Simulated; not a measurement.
At12+, configuration [Xe] 4f14 5d5. Method: non-relativistic Kohn-Sham, PBE, spin-polarised, spherical densities, point nucleus; open shells are filled with parallel spins first (spin-orbit coupling, left out, can overturn this in heavy ions); relativity is left out, which matters for an element this heavy; computed with a radial shooting solver on a logarithmic mesh with Libxc functionals.

Normalised radial functions P(r) = r R(r), r in bohr:

r,5d down
0.001535,0.0000
0.002309,0.0001
0.003472,0.0003
0.005221,0.0010
0.007851,0.0030
0.01181,0.0092
0.01775,0.0266
0.0267,0.0706
0.04015,0.1653
0.06086,0.3228
0.09153,0.4491
0.1376,0.3033
0.207,-0.2485
0.3113,-0.6555
0.4681,-0.1039
0.7039,0.9313
1.059,1.1065
1.592,0.4661
2.394,0.0605

5d down (empty): eigenvalue -226.61 eV, 2 radial nodes at r = 0.176, 0.487 bohr, <r> = 0.988 bohr, 90 % of the charge inside 1.42 bohr.

Timing: the calculation behind this needed 0.28 s of wall time on one thread (processor not recorded).
